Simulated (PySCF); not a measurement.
# Electron correlation in Cf⁶¹⁺ (californium, charge +61)

Starting occupation: [Kr] 4d1, 4d3/2 with m_j = +3/2. All numbers are calculated (PySCF 2.14, X2C-1e with screened-nucleus spin-orbit coupling, Gaussian nucleus, in an uncontracted even-tempered set (16 s from 11 bohr⁻², ratio 2.8; 14 p from 14 bohr⁻², ratio 2.8; 9 d from 14 bohr⁻², ratio 2.8; 3 f from 51 bohr⁻², ratio 3)). Frozen: [Ar] 3d10; 9 electrons correlated; the 90 highest virtual spinors left out.

MP2 pair energies summed by pair of shells (mhartree):

| pair | energy | share (%) |
| --- | --- | --- |
| 4p3/2-4p3/2 | -115.38 | 42.2 |
| 4p1/2-4p3/2 | -69.71 | 25.5 |
| 4d3/2-4p3/2 | -22.27 | 8.2 |
| 4p3/2-4s1/2 | -16.35 | 6.0 |
| 4p1/2-4p1/2 | -14.29 | 5.2 |
| 4d3/2-4p1/2 | -11.21 | 4.1 |
| 4p1/2-4s1/2 | -10.48 | 3.8 |
| 4s1/2-4s1/2 | -8.13 | 3.0 |
| 4d3/2-4s1/2 | -5.38 | 2.0 |

Total MP2 correlation energy: -273.20 mhartree.

At this charge the one-electron X2C treatment keeps the bare 1/r₁₂, with no two-electron picture change or Breit term. The effect here is smaller than on the frozen 1s shell.
